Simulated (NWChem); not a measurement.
|  | SMILES | formula | geometry optimised at |
|---|---|---|---|
| A | COB | CH5BO | PBE0/def2-SVP |
| B | C[TeH] | CH4Te | PBE0/def2-SVP |
| C | CB | CH5B | PBE0/def2-SVP |
| D | [CH3][MgH] | CH4Mg | PBE0/def2-SVP |

Task: Rank by vertical ionisation energy (ΔSCF), lowest first, as NWChem gives it at PBE/def2-SVP; def2 core potentials past Kr. Flexible species stand in one conformer each, which need not be the lowest.

Result: B (8.24 eV), D (8.83 eV), A (10.70 eV), C (11.25 eV)
